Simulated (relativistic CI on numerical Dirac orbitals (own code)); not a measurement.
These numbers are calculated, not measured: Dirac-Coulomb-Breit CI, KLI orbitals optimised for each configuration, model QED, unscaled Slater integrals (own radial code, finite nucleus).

The strongest absorption lines from the ground level of an ion, among the configurations computed and to levels below about 4810 eV (vacuum wavelength in Å, gf): 4.4484 (0.11), 6.3018 (0.055), 6.7941 (0.22), 6.9037 (1.3), 7.9424 (0.74), 20.165 (2.7), 25.714 (0.71), 31.520 (0.0054).

(1) Which ion is it?
A. Fl LXIX
B. No LVII
C. Fl LXXI
D. Fl LXVII

Answers

(1) A. Fl LXIX has 46 electrons and the ground level 4s²4p⁶4d¹⁰ ¹S0; the strongest line goes to 4s²4p⁶4d⁹4f ¹P°1. The pattern of lines fixes the number of electrons, and along that sequence the line energies rise steadily with the charge (about as its square where n changes within one kind of shell, about linearly where n is kept but much faster in heavy ions where fine structure, which grows about as Z⁴, sets the gap, and irregularly where shells cross), which fixes Z. Configurations outside the model, such as inner-shell arrays, can give stronger lines. At this charge energies of transitions that change n are usually good to better than 1 %, and those within a shell (Δn = 0) to a few per cent.

LS names give the leading component of a level, which can be under half, so a name can repeat, a term be missing and a line seem to break the LS rules.

Cost: the calculation behind this took 3.2 s (wall time) on one thread of Arm Neoverse N1. The host was shared with other jobs, which can slow a run.
